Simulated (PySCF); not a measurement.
Trends in electronic spectra. Computed with TDDFT CAM-B3LYP/def2-SVPD, vertical, gas phase, core orbitals frozen in the response in PySCF. Geometries: GFN2-xTB; one conformer of each isolated species. Triplets are in the Tamm–Dancoff approximation.

Question: Rank by computed lowest singlet excitation energy, highest first.
A. `O=CC[SiH2]C(Cl)Cl`
B. `N#CC[Si@H](F)[SiH2]N`
C. `C=C(C)O[SiH](Cl)Cl`
D. `C[SiH3]`
E. `CCCOC(=O)[SiH2]F`

Answer: D (8.49 eV), C (6.75 eV), B (5.77 eV), E (4.81 eV), A (4.43 eV).

| SMILES | S1 (eV) | T1 (eV) | HOMO (eV) | f (S1) | LUMO (eV) | first f ≥ 0.01 (nm) | S1 mainly |
| --- | --- | --- | --- | --- | --- | --- | --- |
| C[SiH3] | 8.49 | 7.98 | -10.54 | 0.080 | 1.14 | 146 | H→L (97%) |
| C=C(C)O[SiH](Cl)Cl | 6.75 | 4.43 | -8.59 | 0.049 | 0.99 | 184 | H→L+1 (82%) |
| N#CC[Si@H](F)[SiH2]N | 5.77 | 5.36 | -9.23 | 0.008 | -0.09 | 194 | H→L (90%) |
| CCCOC(=O)[SiH2]F | 4.81 | 4.17 | -9.40 | 0.003 | -0.23 | 175 | H→L (88%) |
| O=CC[SiH2]C(Cl)Cl | 4.43 | 3.83 | -9.48 | 0.000 | -0.05 | 188 | H-1→L (71%) |

H and L stand for HOMO and LUMO.

Run times: 5 timed runs behind this (TDDFT CAM-B3LYP/def2-SVPD; inputs of 8 to 17 atoms) took 5.2 s to 3.7 min of wall time each (median 84 s), on one thread of Arm Neoverse N1 or Intel Xeon at 2.5 GHz (where recorded). Some hosts were shared, so the times are rough.
